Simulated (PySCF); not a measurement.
# SMILES [C-]#[N+]c1ccc(SC)n1C, C7H8N2S

Molfile (atoms numbered from 1):
```
C7H8N2S
     RDKit          3D

 18 18  0  0  0  0  0  0  0  0999 V2000
   -4.2032   -1.1066    0.2964 C   0  0  0  0  0  0  0  0  0  0  0  0
   -3.0274   -1.1832    0.2551 N   0  0  0  0  0  0  0  0  0  0  0  0
   -1.6748   -1.2764    0.2094 C   0  0  0  0  0  0  0  0  0  0  0  0
   -0.8379   -2.3118    0.5776 C   0  0  0  0  0  0  0  0  0  0  0  0
    0.4851   -1.8819    0.3218 C   0  0  0  0  0  0  0  0  0  0  0  0
    0.4060   -0.5956   -0.1947 C   0  0  0  0  0  0  0  0  0  0  0  0
    1.6298    0.5351   -0.7290 S   0  0  0  0  0  0  0  0  0  0  0  0
    3.1044   -0.4454   -0.4159 C   0  0  0  0  0  0  0  0  0  0  0  0
   -0.9093   -0.2276   -0.2626 N   0  0  0  0  0  0  0  0  0  0  0  0
   -1.3979    1.0381   -0.7465 C   0  0  0  0  0  0  0  0  0  0  0  0
   -1.1604   -3.2666    0.9845 H   0  0  0  0  0  0  0  0  0  0  0  0
    1.3940   -2.4507    0.4963 H   0  0  0  0  0  0  0  0  0  0  0  0
    3.1003   -1.3674   -1.0148 H   0  0  0  0  0  0  0  0  0  0  0  0
    3.1983   -0.6877    0.6523 H   0  0  0  0  0  0  0  0  0  0  0  0
    3.9547    0.1788   -0.7205 H   0  0  0  0  0  0  0  0  0  0  0  0
   -2.4922    1.0484   -0.6782 H   0  0  0  0  0  0  0  0  0  0  0  0
   -0.9954    1.8655   -0.1420 H   0  0  0  0  0  0  0  0  0  0  0  0
   -1.1050    1.1913   -1.7967 H   0  0  0  0  0  0  0  0  0  0  0  0
  1  2  3  0
  2  3  1  0
  3  4  2  0
  4  5  1  0
  5  6  2  0
  6  7  1  0
  7  8  1  0
  6  9  1  0
  9 10  1  0
  9  3  1  0
  4 11  1  0
  5 12  1  0
  8 13  1  0
  8 14  1  0
  8 15  1  0
 10 16  1  0
 10 17  1  0
 10 18  1  0
M  CHG  2   1  -1   2   1
M  END
```

Level of theory: quadratic response CAM-B3LYP/aug-cc-pVDZ first hyperpolarisability, Taylor convention, gas phase (PySCF). Geometry: PBE0-D3(BJ)/def2-SVP.

**Question.** Give the tensor of the second harmonic β(−2ω;ω,ω) at 1064 nm in the axes of these coordinates.

**Answer.** In au, Taylor convention; rows are the first index (the induced dipole):
|  | xx | yy | zz | xy | xz | yz |
| --- | --- | --- | --- | --- | --- | --- |
| x | +1378.9 | -74.1 | -40.8 | +101.1 | -131.6 | +3.4 |
| y | +105.4 | -28.5 | -13.3 | -59.9 | -2.3 | 0.0 |
| z | -133.3 | +0.2 | +30.3 | -2.2 | -38.0 | -15.4 |

Norm of βᵢ = ⅓ Σⱼ (βᵢⱼⱼ + βⱼᵢⱼ + βⱼⱼᵢ): 1280.8 au, hyper-Rayleigh value 561.2 au.

Time and hardware: the PySCF run behind this (18 atoms in its input) needed 80 s of wall time on one thread of Intel Xeon 6975P-C, with a peak memory of 1.4 GiB. The host was shared with other jobs, which can slow a run.
